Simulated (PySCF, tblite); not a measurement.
Isomers of C6H10N2. Computed with GFN2-xTB (tblite): harmonic, unscaled wavenumbers at the GFN2-xTB geometry, gas phase. This tight-binding method is rough: wavenumbers can miss measured ones by several per cent, in bad cases by 10 to 20. One conformer each.

Electronic energies: PBE0/pcSseg-1 single points on the GFN2-xTB geometries (PySCF, gas phase).

| SMILES | electronic energy, lowest = 0 (kJ/mol) |
| --- | --- |
| CCc1[nH]ncc1C | 26.5 |
| CC/N=C\C#CCN | 262.0 |
| CCc1nccn1C | 0.0 |
| Cn1ccc(CN)c1 | 50.6 |
| CC(C)n1ccnc1 | 3.5 |

Q: How do GFN2-xTB zero-point energies change the relative energies?

A: 
```csv
SMILES,ZPE (kJ/mol),of it from modes above 1550 cm⁻¹,electronic (kJ/mol),"with ZPE, lowest = 0 (kJ/mol)",lowest mode (cm⁻¹),rings
CCc1nccn1C,399.6,191.2,0.0,0.0,37,1
CC(C)n1ccnc1,400.7,183.6,3.5,4.6,47,1
CCc1[nH]ncc1C,400.2,193.4,26.5,27.1,37,1
Cn1ccc(CN)c1,399.2,205.1,50.6,50.2,22,1
CC/N=C\C#CCN,390.4,216.2,262.0,252.8,19,0
```

The zero-point energies span 10.3 kJ/mol, from `CC/N=C\C#CCN` to `CC(C)n1ccnc1`. The order is unchanged.

Q: And how do the electronic energies of GFN2-xTB itself compare?

A: `CCc1nccn1C` 0.0; `CC(C)n1ccnc1` 2.5; `CCc1[nH]ncc1C` 54.5; `Cn1ccc(CN)c1` 78.9; `CC/N=C\C#CCN` 310.0 kJ/mol, lowest = 0. Against the energies above, taken from the same isomer `CCc1nccn1C`, the largest difference is 48.0 kJ/mol.

Q: What do entropy and thermal enthalpy add at 298.15 K and 1 bar (rigid rotor, harmonic oscillator, one conformer each)?

A: 
```csv
SMILES,point group,symmetry number,S (J/(mol K)),H − H(0) (kJ/mol),ZPE + H − H(0) − TS (kJ/mol)
CCc1nccn1C,C1,1,378.4,24.53,311.3
CC(C)n1ccnc1,Cs,1,368.1,23.61,314.6
CCc1[nH]ncc1C,C1,1,382.9,24.92,310.9
```

Not tabulated: `Cn1ccc(CN)c1` (lowest mode only 22 cm⁻¹); `CC/N=C\C#CCN` (lowest mode only 19 cm⁻¹).

Wall-clock times with 18 atoms in the input, where recorded: PBE0/pcSseg-1 NMR shielding in PySCF (5 runs), 26 to 66 s each. They ran on one thread of various Arm Neoverse and Intel Xeon processors (where recorded). Each time covers all that its run computed. Some hosts were shared with other jobs, which can slow a run.
